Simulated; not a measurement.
All values below come from PBE-D3(BJ)/def2-SVP. No frequencies were computed at this level.

Input:
```yaml
crystal:
  periodic: [false, false, false]
  atoms:
    - { symbol: Hf, position_ang: [0.247762, 0.043601, 0.147831] }
    - { symbol: N, position_ang: [-0.944062, 0.989401, -1.180713] }
    - { symbol: H, position_ang: [-1.911532, 0.659161, -1.208492] }
    - { symbol: H, position_ang: [-0.596178, 0.868095, -2.135585] }
    - { symbol: N, position_ang: [0.578664, -1.785332, -0.594041] }
    - { symbol: C, position_ang: [-0.586255, -2.641798, -0.556787] }
    - { symbol: C, position_ang: [1.70551, -2.44551, 0.033361] }
    - { symbol: H, position_ang: [-0.411405, -3.566338, -1.130157] }
    - { symbol: H, position_ang: [-0.856055, -2.95514, 0.47354] }
    - { symbol: H, position_ang: [-1.44202, -2.127051, -1.00653] }
    - { symbol: H, position_ang: [1.461537, -2.83824, 1.038815] }
    - { symbol: H, position_ang: [2.038082, -3.304723, -0.570824] }
    - { symbol: H, position_ang: [2.538645, -1.742391, 0.121847] }
    - { symbol: N, position_ang: [-0.535162, 0.115157, 1.98704] }
    - { symbol: C, position_ang: [0.19683, -0.79195, 2.843832] }
    - { symbol: C, position_ang: [-1.948547, -0.189038, 2.019522] }
    - { symbol: H, position_ang: [-0.062396, -0.628313, 3.902554] }
    - { symbol: H, position_ang: [-0.026299, -1.857168, 2.626128] }
    - { symbol: H, position_ang: [1.272089, -0.617188, 2.723888] }
    - { symbol: H, position_ang: [-2.171659, -1.227437, 1.694811] }
    - { symbol: H, position_ang: [-2.348472, -0.081929, 3.04034] }
    - { symbol: H, position_ang: [-2.485297, 0.512356, 1.375069] }
    - { symbol: N, position_ang: [2.049345, 0.921179, 0.268573] }
    - { symbol: C, position_ang: [1.838728, 2.206178, 0.912946] }
    - { symbol: C, position_ang: [2.484126, 1.131451, -1.10181] }
    - { symbol: H, position_ang: [2.781729, 2.771411, 0.971306] }
    - { symbol: H, position_ang: [1.107871, 2.830129, 0.360363] }
    - { symbol: H, position_ang: [1.472474, 2.04437, 1.930119] }
    - { symbol: H, position_ang: [1.811214, 1.820777, -1.649208] }
    - { symbol: H, position_ang: [3.493161, 1.571885, -1.127875] }
    - { symbol: H, position_ang: [2.51807, 0.169741, -1.625082] }
basis:
  gaussian: { orbitals: def2-svp }
hamiltonian:
  xc: pbe
  dispersion: d3bj
relax:
  max_steps: 150
```

Output:

```
[...]
3110 factors; their error is unknown
mean field -13793.07741864 eV, -506.8862458514 hartree, gradient 1.4e-5 eV, S^2 0.000000; 0 other end points of the search recorded, 0 dependent functions left out
reference -13793.07750073 eV, -506.8862488681 hartree; 48, 48 occupied and 224, 224 virtual orbitals, 3110 factors
relax step  22: F+E_penalty+E_count = -13793.89506072 eV  Δ(F+E_penalty+E_count) = -3.555e-4 eV  max|allowed force component| = 8.281e-2 eV/Å  Δτ_max = 0.0934 Å  (31 SCF iters, accepted)
these checks for a lower state are left out or cut short: starts, cluster_reference, orbital_swaps, neighbouring_geometries, increment
3110 factors; their error is unknown
mean field -13793.07823699 eV, -506.8862759252 hartree, gradient 1.2e-5 eV, S^2 0.000000; 0 other end points of the search recorded, 0 dependent functions left out
reference -13793.07831915 eV, -506.8862789444 hartree; 48, 48 occupied and 224, 224 virtual orbitals, 3110 factors
relax step  23: F+E_penalty+E_count = -13793.89571003 eV  Δ(F+E_penalty+E_count) = -6.493e-4 eV  max|allowed force component| = 8.722e-2 eV/Å  Δτ_max = 0.0194 Å  (33 SCF iters, accepted)
these checks for a lower state are left out or cut short: starts, cluster_reference, orbital_swaps, neighbouring_geometries, increment
3110 factors; their error is unknown
mean field evaluation 192: about -13793.0787 eV, gradient 3.5e-3 eV
mean field -13793.07865888 eV, -506.8862914294 hartree, gradient 1.2e-5 eV, S^2 0.000000; 0 other end points of the search recorded, 0 dependent functions left out
reference -13793.07874105 eV, -506.8862944489 hartree; 48, 48 occupied and 224, 224 virtual orbitals, 3110 factors
relax step  24: F+E_penalty+E_count = -13793.89611786 eV  Δ(F+E_penalty+E_count) = -4.078e-4 eV  max|allowed force component| = 6.487e-2 eV/Å  Δτ_max = 0.0165 Å  (33 SCF iters, accepted)
these checks for a lower state are left out or cut short: starts, cluster_reference, orbital_swaps, neighbouring_geometries, increment
3110 factors; their error is unknown
mean field -13793.07926808 eV, -506.8863138169 hartree, gradient 1.2e-5 eV, S^2 0.000000; 0 other end points of the search recorded, 0 dependent functions left out
reference -13793.07935033 eV, -506.8863168398 hartree; 48, 48 occupied and 224, 224 virtual orbitals, 3110 factors
relax step  25: F+E_penalty+E_count = -13793.89678779 eV  Δ(F+E_penalty+E_count) = -6.699e-4 eV  max|allowed force component| = 1.815e-2 eV/Å  Δτ_max = 0.0703 Å  (31 SCF iters, accepted)
these checks for a lower state are left out or cut short: starts, cluster_reference, orbital_swaps, neighbouring_geometries, increment
3110 factors; their error is unknown
mean field -13793.07937446 eV, -506.8863177263 hartree, gradient 1.5e-5 eV, S^2 0.000000; 0 other end points of the search recorded, 0 dependent functions left out
reference -13793.07945700 eV, -506.8863207598 hartree; 48, 48 occupied and 224, 224 virtual orbitals, 3110 factors
relax step  26: F+E_penalty+E_count = -13793.89676232 eV  Δ(F+E_penalty+E_count) = +2.547e-5 eV  max|allowed force component| = 9.615e-2 eV/Å  Δτ_max = 0.1643 Å  (30 SCF iters, rejected (line search))
these checks for a lower state are left out or cut short: starts, cluster_reference, orbital_swaps, neighbouring_geometries, increment
3110 factors; their error is unknown
mean field -13793.07986920 eV, -506.8863359078 hartree, gradient 1.2e-5 eV, S^2 0.000000; 0 other end points of the search recorded, 0 dependent functions left out
reference -13793.07995157 eV, -506.8863389348 hartree; 48, 48 occupied and 224, 224 virtual orbitals, 3110 factors
relax step  27: F+E_penalty+E_count = -13793.89741908 eV  Δ(F+E_penalty+E_count) = -6.313e-4 eV  max|allowed force component| = 1.272e-2 eV/Å  Δτ_max = 0.0799 Å  (31 SCF iters, accepted)
these checks for a lower state are left out or cut short: starts, cluster_reference, orbital_swaps, neighbouring_geometries, increment
3110 factors; their error is unknown
mean field -13793.08028130 eV, -506.8863510523 hartree, gradient 1.2e-5 eV, S^2 0.000000; 0 other end points of the search recorded, 0 dependent functions left out
reference -13793.08036383 eV, -506.8863540852 hartree; 48, 48 occupied and 224, 224 virtual orbitals, 3110 factors
relax step  28: F+E_penalty+E_count = -13793.89776819 eV  Δ(F+E_penalty+E_count) = -3.491e-4 eV  max|allowed force component| = 5.340e-2 eV/Å  Δτ_max = 0.0978 Å  (31 SCF iters, accepted)
these checks for a lower state are left out or cut short: starts, cluster_reference, orbital_swaps, neighbouring_geometries, increment
3110 factors; their error is unknown
mean field evaluation 224: about -13793.2746 eV, gradient 3.4e-3 eV
mean field -13793.08049792 eV, -506.8863590130 hartree, gradient 1.3e-5 eV, S^2 0.000000; 0 other end points of the search recorded, 0 dependent functions left out
reference -13793.08058046 eV, -506.8863620461 hartree; 48, 48 occupied and 224, 224 virtual orbitals, 3110 factors
relax step  29: F+E_penalty+E_count = -13793.89814604 eV  Δ(F+E_penalty+E_count) = -3.779e-4 eV  max|allowed force component| = 3.722e-2 eV/Å  Δτ_max = 0.0179 Å  (33 SCF iters, accepted)
these checks for a lower state are left out or cut short: starts, cluster_reference, orbital_swaps, neighbouring_geometries, increment
3110 factors; their error is unknown
mean field -13793.08076535 eV, -506.8863688407 hartree, gradient 1.2e-5 eV, S^2 0.000000; 0 other end points of the search recorded, 0 dependent functions left out
reference -13793.08084800 eV, -506.8863718781 hartree; 48, 48 occupied and 224, 224 virtual orbitals, 3110 factors
relax step  30: F+E_penalty+E_count = -13793.89876188 eV  Δ(F+E_penalty+E_count) = -6.158e-4 eV  max|allowed force component| = 2.329e-2 eV/Å  Δτ_max = 0.0864 Å  (31 SCF iters, accepted)
these checks for a lower state are left out or cut short: starts, cluster_reference, orbital_swaps, neighbouring_geometries, increment
3110 factors; their error is unknown
mean field -13793.07891322 eV, -506.8863007762 hartree, gradient 2.4e-5 eV, S^2 0.000000; 0 other end points of the search recorded, 0 dependent functions left out
reference -13793.07899602 eV, -506.8863038188 hartree; 48, 48 occupied and 224, 224 virtual orbitals, 3110 factors
relax step  31: F+E_penalty+E_count = -13793.89724186 eV  Δ(F+E_penalty+E_count) = +1.520e-3 eV  max|allowed force component| = 1.012e-1 eV/Å  Δτ_max = 0.1758 Å  (30 SCF iters, rejected (line search))
these checks for a lower state are left out or cut short: starts, cluster_reference, orbital_swaps, neighbouring_geometries, increment
3110 factors; their error is unknown
mean field -13793.08089126 eV, -506.8863734676 hartree, gradient 1.2e-5 eV, S^2 0.000000; 0 other end points of the search recorded, 0 dependent functions left out
reference -13793.08097397 eV, -506.8863765074 hartree; 48, 48 occupied and 224, 224 virtual orbitals, 3110 factors
relax step  32: F+E_penalty+E_count = -13793.89915069 eV  Δ(F+E_penalty+E_count) = -3.888e-4 eV  max|allowed force component| = 8.098e-3 eV/Å  Δτ_max = 0.0633 Å  (31 SCF iters, accepted)
these checks for a lower state are left out or cut short: starts, cluster_reference, orbital_swaps, neighbouring_geometries, increment
3110 factors; their error is unknown
mean field evaluation 256: about -13793.0807 eV, gradient 1.2e-5 eV
mean field -13793.08065546 eV, -506.8863648022 hartree, gradient 1.2e-5 eV, S^2 0.000000; 0 other end points of the search recorded, 0 dependent functions left out
reference -13793.08073824 eV, -506.8863678444 hartree; 48, 48 occupied and 224, 224 virtual orbitals, 3110 factors
relax step  33: F+E_penalty+E_count = -13793.89922691 eV  Δ(F+E_penalty+E_count) = -7.621e-5 eV  max|allowed force component| = 2.065e-2 eV/Å  Δτ_max = 0.0828 Å  (31 SCF iters, accepted)
these checks for a lower state are left out or cut short: starts, cluster_reference, orbital_swaps, neighbouring_geometries, increment
3110 factors; their error is unknown
mean field -13793.08085856 eV, -506.8863722662 hartree, gradient 1.3e-5 eV, S^2 0.000000; 0 other end points of the search recorded, 0 dependent functions left out
reference -13793.08094138 eV, -506.8863753096 hartree; 48, 48 occupied and 224, 224 virtual orbitals, 3110 factors
relax step  34: F+E_penalty+E_count = -13793.89931927 eV  Δ(F+E_penalty+E_count) = -9.237e-5 eV  max|allowed force component| = 1.022e-2 eV/Å  Δτ_max = 0.0150 Å  (33 SCF iters, accepted)
these checks for a lower state are left out or cut short: starts, cluster_reference, orbital_swaps, neighbouring_geometries, increment
3110 factors; their error is unknown
mean field -13793.08083328 eV, -506.8863713371 hartree, gradient 1.3e-5 eV, S^2 0.000000; 0 other end points of the search recorded, 0 dependent functions left out
reference -13793.08091611 eV, -506.8863743811 hartree; 48, 48 occupied and 224, 224 virtual orbitals, 3110 factors
relax step  35: F+E_penalty+E_count = -13793.89934968 eV  Δ(F+E_penalty+E_count) = -3.041e-5 eV  max|allowed force component| = 7.225e-3 eV/Å  Δτ_max = 0.0063 Å  (34 SCF iters, accepted)
these checks for a lower state are left out or cut short: starts, cluster_reference, orbital_swaps, neighbouring_geometries, increment
3110 factors; their error is unknown
mean field -13793.08072791 eV, -506.8863674647 hartree, gradient 1.3e-5 eV, S^2 0.000000; 0 other end points of the search recorded, 0 dependent functions left out
reference -13793.08081084 eV, -506.8863705122 hartree; 48, 48 occupied and 224, 224 virtual orbitals, 3110 factors
relax step  36: F+E_penalty+E_count = -13793.89941602 eV  Δ(F+E_penalty+E_count) = -6.634e-5 eV  max|allowed force component| = 6.026e-3 eV/Å  Δτ_max = 0.0330 Å  (32 SCF iters, accepted)
these checks for a lower state are left out or cut short: starts, cluster_reference, orbital_swaps, neighbouring_geometries, increment
3110 factors; their error is unknown
mean field -13793.08062699 eV, -506.8863637560 hartree, gradient 1.3e-5 eV, S^2 0.000000; 0 other end points of the search recorded, 0 dependent functions left out
reference -13793.08071000 eV, -506.8863668067 hartree; 48, 48 occupied and 224, 224 virtual orbitals, 3110 factors
relax step  37: F+E_penalty+E_count = -13793.89944301 eV  Δ(F+E_penalty+E_count) = -2.699e-5 eV  max|allowed force component| = 9.918e-3 eV/Å  Δτ_max = 0.0254 Å  (32 SCF iters, accepted)
3110 factors; their error is unknown
mean field evaluation 288: about -13793.0801 eV, gradient 5.6e-1 eV
mean field -13793.08062699 eV, -506.8863637560 hartree, gradient 1.3e-5 eV, S^2 0.000000; 1 other end points of the search recorded, 0 dependent functions left out
reference -13793.08071000 eV, -506.8863668067 hartree; 48, 48 occupied and 224, 224 virtual orbitals, 3110 factors
Total energy: -13793.89952602 eV, -506.9164577404 hartree
Atom 0 at     0.079463    -0.210288     0.051326 Å, force     0.000195     0.000576     0.003339 eV/Å
Atom 1 at    -1.306357     0.261514    -1.420330 Å, force    -0.002939    -0.008431    -0.004901 eV/Å
Atom 2 at    -1.891617    -0.383785    -1.963802 Å, force     0.004556     0.009918     0.004832 eV/Å
Atom 3 at    -1.503525     1.210013    -1.760021 Å, force    -0.001954    -0.002239    -0.001228 eV/Å
Atom 4 at     0.916492    -2.067757    -0.272645 Å, force     0.000904     0.001585    -0.001375 eV/Å
Atom 5 at    -0.046969    -3.150197    -0.304846 Å, force    -0.002565    -0.002612    -0.000639 eV/Å
Atom 6 at     2.273387    -2.490180    -0.535135 Å, force     0.002870    -0.001264    -0.000144 eV/Å
Atom 7 at    -0.092836    -3.663020    -1.298068 Å, force    -0.000165     0.000597     0.000605 eV/Å
Atom 8 at     0.165690    -3.937124     0.461724 Å, force     0.000022     0.001505    -0.000451 eV/Å
Atom 9 at    -1.076233    -2.774478    -0.088827 Å, force     0.000455    -0.000317     0.000199 eV/Å
Atom 10 at     2.638804    -3.229756     0.220513 Å, force    -0.000683     0.001438    -0.000777 eV/Å
Atom 11 at     2.380210    -2.977614    -1.536793 Å, force    -0.000645     0.000792     0.000864 eV/Å
Atom 12 at     2.966116    -1.623606    -0.511199 Å, force    -0.000477    -0.000978    -0.000098 eV/Å
Atom 13 at    -0.806864    -0.207801     1.920738 Å, force    -0.000125    -0.001764     0.002762 eV/Å
Atom 14 at    -0.666251    -1.225601     2.941371 Å, force     0.000020    -0.001265    -0.000562 eV/Å
Atom 15 at    -1.771855     0.814344     2.274078 Å, force    -0.001758     0.003738    -0.003387 eV/Å
Atom 16 at    -0.313706    -0.800007     3.913911 Å, force    -0.000058    -0.000452    -0.001236 eV/Å
Atom 17 at    -1.632321    -1.750144     3.155859 Å, force     0.001157     0.000538    -0.000178 eV/Å
Atom 18 at     0.071076    -1.994691     2.630051 Å, force    -0.000183    -0.000109     0.001100 eV/Å
Atom 19 at    -2.798545     0.398558     2.436597 Å, force     0.003473     0.001684    -0.000757 eV/Å
Atom 20 at    -1.488041     1.353994     3.212215 Å, force    -0.001124    -0.000075    -0.002646 eV/Å
Atom 21 at    -1.853147     1.579090     1.471017 Å, force    -0.001162    -0.003097     0.005113 eV/Å
Atom 22 at     1.504844     1.273176     0.072352 Å, force     0.001283     0.001763    -0.000407 eV/Å
Atom 23 at     1.874031     2.235222     1.087387 Å, force     0.000205    -0.000546    -0.001576 eV/Å
Atom 24 at     2.265981     1.401101    -1.156443 Å, force    -0.001598     0.001407     0.001998 eV/Å
Atom 25 at     2.946388     2.137653     1.390197 Å, force    -0.001020     0.000051     0.000362 eV/Å
Atom 26 at     1.736056     3.290015     0.740257 Å, force     0.000277    -0.001621    -0.000296 eV/Å
Atom 27 at     1.255127     2.093956     1.996433 Å, force    -0.000232     0.000411    -0.000717 eV/Å
Atom 28 at     2.142838     2.403876    -1.636970 Å, force     0.000841    -0.001298     0.000207 eV/Å
Atom 29 at     3.362589     1.245294    -0.999188 Å, force     0.000090    -0.000002    -0.000354 eV/Å
Atom 30 at     1.939674     0.643590    -1.906977 Å, force     0.000344     0.000071     0.000347 eV/Å
Dipole moment:    -0.015576    -0.029188    -0.097112 e Å
```

Cost: very roughly 15 core-minutes.
